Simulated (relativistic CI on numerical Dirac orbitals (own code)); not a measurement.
Ts¹³⁺: q coefficients and field-shift factors

These numbers are calculated, not measured: Dirac-Coulomb-Breit CI, orbitals from a KLI potential per configuration, derivatives by finite differences, unscaled Slater integrals, QED left out (own radial code, finite nucleus).

Configuration list (outside the closed core [Xe] 4f14 5d10 5f14): 6s2.6p6.6d4, 6s2.6p6.6d3.7s, 6s2.6p6.6d2.7s2, 6s2.6p6.6d3.6f, 6s2.6p5.6d5, 6s2.6p6.6d2.7p2, 6s2.6p6.6d3.7d, 6s.6p6.6d5. Levels of other configurations are missing.

With x = (α/α₀)² − 1 an excitation energy changes as ω = ω₀ + qx; K = 2q/ω₀ is the relative enhancement. Terms are leading LS components, so labels can repeat. The field-shift factor is F = δν/δ⟨r²⟩ for the transition from the lowest level.

Lowest level 6s2.6p6.6d4 3P_0.

| Level | ω₀ (cm⁻¹) | q (cm⁻¹) | F (GHz/fm²) |
| --- | --- | --- | --- |
| 6s2.6p6.6d4 5D_1 | 51817.7 | 54310 | 88 |
| 6s2.6p6.6d4 3F_4 | 69622.3 | 54870 | 82.1 |
| 6s2.6p6.6d4 5D_2 | 69824.3 | 58340 | 104 |
| 6s2.6p6.6d4 3F_3 | 75085.1 | 57800 | 93.3 |
| 6s2.6p6.6d4 5D_0 | 115707.6 | 107300 | 179 |
| 6s2.6p6.6d4 5D_2 | 117567.3 | 100100 | 203 |
| 6s2.6p6.6d4 3H_4 | 120839.5 | 109100 | 175 |
| 6s2.6p6.6d4 5D_3 | 122387.8 | 107800 | 176 |
| 6s2.6p6.6d4 3H_5 | 129531.7 | 108000 | 173 |
| 6s2.6p6.6d4 3P_1 | 131551.6 | 102300 | 247 |
| 6s2.6p6.6d4 1I_6 | 134696.1 | 108700 | 171 |
| 6s2.6p6.6d4 3F_3 | 138504.4 | 103500 | 202 |
| 6s2.6p6.6d4 3D_2 | 139552.9 | 99970 | 256 |

At this charge energies of transitions that change n are usually good to better than 1 %, and those within a shell (Δn = 0) to a few per cent. Terms inside the open d or f shell come out 10 to 20 % too wide with unscaled integrals. Levels and lines within the n = 5 or 6 shells can be off by up to 10 % or somewhat more, and those that change n by about 2 %, since core polarisation is missing.

(1) Which transition from the lowest level has the largest |K|?

Results:

(1) 6s2.6p6.6d4 5D_1 at 51817.7 cm⁻¹, K = 2.1.
